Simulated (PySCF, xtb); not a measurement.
methoxysilylmethanol (C2H8O2Si), SMILES CO[SiH2]CO.

GFN2-xTB (xtb) at its own geometry gives an orbital gap of 5.64 eV and a dipole moment of 2.98 D.

Geometry: PBE0-D3(BJ)/def2-SVP. One conformer was computed; it need not be the lowest.

What does PBE0/def2-TZVP run with PySCF give? (Estimate from the structure and the level; the computed values follow.)

gap 7.71 eV (levels -7.50 and 0.21 eV), dipole 1.67 D.
